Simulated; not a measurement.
`CB([SiH3])Br` + H₂O → `CB(O)Br` + SiH₄ at 500 K and 1 bar (formal hydrolysis of a B–Si bond).

Gas-phase electronic energies from the program, PBE0-D4/def2-TZVP geometries. CCSD(T)/CBS adds triple-zeta CCSD(T) − MP2 to the extrapolated MP2 energy (def2 sets, frozen cores). This one scheme is used for every species. For Br outer-core shells are correlated without core-valence functions, which leaves a few kJ/mol of doubt a bond. Scalar relativity is left out up to krypton. One conformer a species, not always the lowest.

| species | CCSD(T)/CBS energy (Eh) | H − E (kJ/mol) | S (J/(mol·K)) |
| --- | --- | --- | --- |
| `CB([SiH3])Br` | -2928.88044 | 217.7 | 429.2 |
| H₂O | -76.37941 | 73.2 | 206.3 |
| `CB(O)Br` | -2713.85644 | 184.3 | 364.9 |
| SiH₄ | -291.46306 | 102.4 | 230.9 |

H − E and S are ideal-gas, rigid-rotor, harmonic terms from PBE0-D4/def2-TZVP, for one conformer and one mirror image of each species. 1 Eh = 2625.50 kJ/mol, R = 8.31446 J/(mol·K).

By hand: ΔE, ΔH, ΔS and ΔG.

ΔE = (-2713.85644) + (-291.46306) − (-2928.88044) − (-76.37941) = -0.05965 Eh = -156.6 kJ/mol. Δ(H − E) = 184.3 + 102.4 − 217.7 − 73.2 = -4.2, so ΔH = -160.8 kJ/mol. ΔS = 364.9 + 230.9 − 429.2 − 206.3 = -39.7 J/(mol·K). ΔG = -160.8 − 500 × (-39.7)/1000 = -141.0 kJ/mol.

By hand: the equilibrium constant, and the temperature at which ΔG would vanish if ΔH and ΔS stayed fixed.

log₁₀ K = −ΔG/(RT ln 10) = 14.7. ΔG = 0 at ΔH/ΔS = 4050 K, far beyond where these terms or the molecules hold.

ΔH outweighs TΔS. A doubt of 5 kJ/mol in ΔE shifts log₁₀ K by 0.5 here. Other conformers and mirror images would add mixing entropy, several J/(mol·K) or more a flexible species. Modes under 60 cm⁻¹, often nearly free rotors, make the harmonic entropy too high. These are equilibria of isolated gas molecules and say nothing of rates. Largest T1 diagnostic: 0.011 (customary marks: 0.02 for closed shells, 0.045 for open ones).

Wall-clock times of runs on species here (3 to 10 atoms): PBE0-D4/def2-TZVP relaxation (4 runs), 0.8 to 38 s each; PBE0-D4/def2-TZVP vibrational analysis (4 runs), 0.8 to 96 s each. They ran on 2 to 4 threads of AMD EPYC 9R45 (where recorded). Some hosts were shared with other jobs. The program was a development build.
